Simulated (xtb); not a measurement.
C2H8ClNSi, SMILES C[C@H](N)[SiH2]Cl. All values are semi-empirical tight-binding results from xtb (GFN2-xTB unless named), good for trends rather than for accurate numbers. Geometry optimised at GFN2-xTB. The structure was generated by enumeration; whether it is a known compound was not checked. The values are those of a single conformer.

Optimised geometry:

```xyz
13

C     -2.0349     1.3479     0.5269
C     -1.1857     0.1526     0.1080
N     -1.2104    -0.8386     1.1845
Si     0.6460     0.6463    -0.1559
Cl     1.6495    -0.9906    -0.7771
H     -1.6747     1.7449     1.4718
H     -3.0754     1.0508     0.6569
H     -1.9917     2.1317    -0.2247
H     -1.6157    -0.2498    -0.8292
H     -0.7477    -1.6924     0.8924
H     -2.1672    -1.0762     1.4284
H      1.2261     1.0920     1.1043
H      0.7579     1.6588    -1.2065
```

```
Quantity                                       Result
--------------------------------------  -------------
orbital gap                                   4.58 eV
dipole moment                                  2.03 D
zero-point energy                       62.0 kcal/mol
G − E(el) at 298.15 K (modified RRHO)   41.8 kcal/mol
static polarisability (D4 model)           77.0 bohr³
solvation energy, GFN2-xTB/ALPB(water)  -2.3 kcal/mol
solvation energy, GFN2-xTB/ALPB(thf)    -5.4 kcal/mol
```

Computed atomic charges and the Wiberg bond orders between heavy atoms:
charges (e) C1 -0.11, C2 -0.03, N3 -0.35, Si4 0.50, Cl5 -0.25, H6 0.04, H7 0.04, H8 0.03, H9 -0.01, H10 0.13, H11 0.14, H12 -0.05, H13 -0.07. Bond orders C1–C2 1.03, C2–N3 1.03, C2–Si4 0.85, Si4–Cl5 1.11.
